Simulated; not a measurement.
Values are calculated unless marked as measured or tabulated.
At, 85 electrons, occupied as [Xe] 4f14 5d10 6s1.5 6p5 7s0.5 (fractional occupations, a model configuration). Level of theory: scalar-relativistic Kohn-Sham, exchange-only B88, spin-polarised, spherical densities, finite nucleus; open shells are filled with parallel spins first (spin-orbit coupling, left out, can overturn this in heavy ions); Fermi nuclear charge, rms radius 5.5391 fm (a radial shooting solver on a logarithmic mesh with Libxc functionals).

Normalised radial functions P(r) = r R(r), r in bohr:

r	6p up
0.002251	0.0043
0.003727	0.0095
0.00612	0.0204
0.01013	0.0418
0.01664	0.0755
0.02754	0.1090
0.04558	0.0887
0.07485	-0.0419
0.1239	-0.1557
0.2051	0.0541
0.3368	0.2043
0.5575	-0.2285
0.9156	-0.2050
1.516	0.5061
2.509	0.6767
4.12	0.2963
6.819	0.0465
11.29	0.0017
18.54	0.0000

6p up: eigenvalue -8.189 eV, 4 radial nodes at r = 0.0660, 0.189, 0.445, 1.07 bohr, <r> = 2.56 bohr, 90 % of the charge inside 3.80 bohr.

The run behind this needed 0.35 s on one thread (processor not recorded).
